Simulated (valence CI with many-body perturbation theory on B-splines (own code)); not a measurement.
**Bh84+ in three bases**

Calculated by configuration interaction combined with many-body perturbation theory (CI+MBPT): five valence electrons over a frozen Dirac-Fock core [Ar], a basis of 7 s, 7 p, 8 d, 6 f, 4 g, 1 h functions for each j, with the one-electron correlation potential Σ1, the two-electron term Σ2, the three-electron term Σ3, Breit, model QED; selected CI, second order for the rest, scaled by the run's own slope (own B-spline code, finite nucleus).

No measured spectrum was set against this ion. As an estimate, large intervals hold to a few tenths of a per cent, small ones and those within an open d or f shell to about a per cent. The list stops below the first excitations out of the core. Only levels of the ground parity were solved; by the run's estimate the other parity begins above the list, which can be wrong where configurations are misplaced.

The reference run has the lowest level (3d3/2^4 3d5/2) J=5/2 and an ionisation energy of 11978.9 eV. Its largest variational space holds 19998 state functions.

Levels are named by their leading jj configuration (3d3/2^4 stands for four electrons in 3d with j = 3/2), which in mixed levels can hold well under half, so a name can repeat and another be missing.

Changed runs:
A. basis 6 s, 6 p, 5 d, 5 f, 1 g
B. basis 5 s, 5 p, 4 d, 4 f

Excitation energies of the reference run in cm⁻¹, and shifts in cm⁻¹:

```tsv
Level	Reference	A	B
(3d3/2^3 3d5/2^2) J=5/2	3087910	-268	-624
(3d3/2^3 3d5/2^2) J=11/2	3201310	+176	+316
(3d3/2^3 3d5/2^2) J=7/2	3212530	-115	+77
(3d3/2^3 3d5/2^2) J=3/2	3257630	-90	+71
(3d3/2^3 3d5/2^2) J=9/2	3298640	+115	+728
Ionisation energy (eV)	11978.9	-0.081	-0.2
```

Run times: 3 timed runs behind this took 16 to 32 s of wall time each, on one thread of Arm Neoverse V1. The hosts were shared, so the times are rough.
